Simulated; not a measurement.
Results at the PBE0-D4/def2-TZVP geometry: HOMO–LUMO gap (B3LYP/def2-TZVPP) 4.67 eV; HOMO–LUMO gap (PBE/def2-TZVPP) 3.07 eV; HOMO energy (ωB97M-V/def2-TZVPP) -9.06 eV.

Each molecule was computed in one conformer, which needn't be the lowest.

Problem. Which molecule gave them?
A. `B1S[SiH2][Se]1`
B. `[SeH][SiH]1BS1`
C. `C[SiH2][AlH][OH]`
D. `C/C(Cl)=N\[SiH3]`

Solution. B. The others give `C/C(Cl)=N\[SiH3]`: 6.27, 4.34, -9.87; `B1S[SiH2][Se]1`: 5.69, 4.16, -9.40; `C[SiH2][AlH][OH]`: 5.67, 4.19, -9.28.

B3LYP here is the variant with VWN-RPA as its local correlation; programs differ in this.

Wall times of runs on species here: PBE0-D4/def2-TZVP vibrational analysis (4 runs), 2.3 to 3 min each. They ran on 2 to 4 threads of various Arm Neoverse and Intel Xeon processors. Shared hosts; development build.
